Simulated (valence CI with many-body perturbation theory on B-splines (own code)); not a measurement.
**Og XXXVI: key properties**

Computed by relativistic CI+MBPT: five valence electrons over a frozen Dirac-Fock core [Xe] 4f14 5d10, a basis of 7 s, 7 p, 7 d, 7 f, 4 g, 2 h functions for each j, with the one-electron correlation potential Σ1 (screened to all orders), the two-electron term Σ2, the three-electron term Σ3, Breit, model QED; selected single and double excitations, second order for the rest, scaled by the run's own slope (own B-spline code, finite nucleus).

No measured spectrum was set against this ion. As an estimate, large intervals hold to a few tenths of a per cent, small ones and those within an open d or f shell to about a per cent. Among the levels kept, up to 770 cm⁻¹ of a level comes from second order outside the variational space, and about a tenth of that is noise between levels of different J, which matters for small intervals. The start configuration was taken from a lighter ion of the sequence.

Levels are named by their leading jj configuration (3d3/2^4 stands for four electrons in 3d with j = 3/2), which in mixed levels can hold well under half, so a name can repeat and another be missing.

Rates and lifetimes use the calculated energies. Strong lines usually hold to 10 to 20 %, long lifetimes can be off by a factor of two.

**Question.** What is the ground level?

**Answer.** (5f5/2^5) J=5/2, composition 35 % 5f⁵ ⁴G° + 21 % 5f⁵ ²F° + 16 % 5f⁵ ⁶H°, g = 0.760.

**Question.** Where does the other parity begin?

**Answer.** At (5f5/2^4 6s) J=7/2, 122390 cm⁻¹.

**Question.** Name the longest-lived excited levels whose lifetime is computed, and their main decay.

**Answer.** (5f5/2^3 5f7/2^2) J=21/2 at 213080 cm⁻¹ lives 68.7 s, mostly by M1 to (5f5/2^3 5f7/2^2) J=19/2; (5f5/2^4 5f7/2) J=11/2 at 112190 cm⁻¹ lives 266 ms, mostly by M1 to (5f5/2^4 5f7/2) J=9/2. The lifetime of (5f5/2^4 5f7/2) J=15/2 is too uncertain to give, and may be longer.

**Question.** What is the ionisation energy?

**Answer.** 1094.2 eV.

**Question.** How well does LS coupling describe the low levels?

**Answer.** Among the lowest 20 levels the leading LS term, summed over configurations, holds 29 % on average. For single configurations the figures are 29 % in LS and 93 % in jj coupling. Terms mix most in the J = 9/2 level at 131400 cm⁻¹, where the leading one holds 17 %.

Time and hardware: the run behind this took 21 min on one thread of Intel Xeon at 2.3 GHz. The host was shared with other jobs.
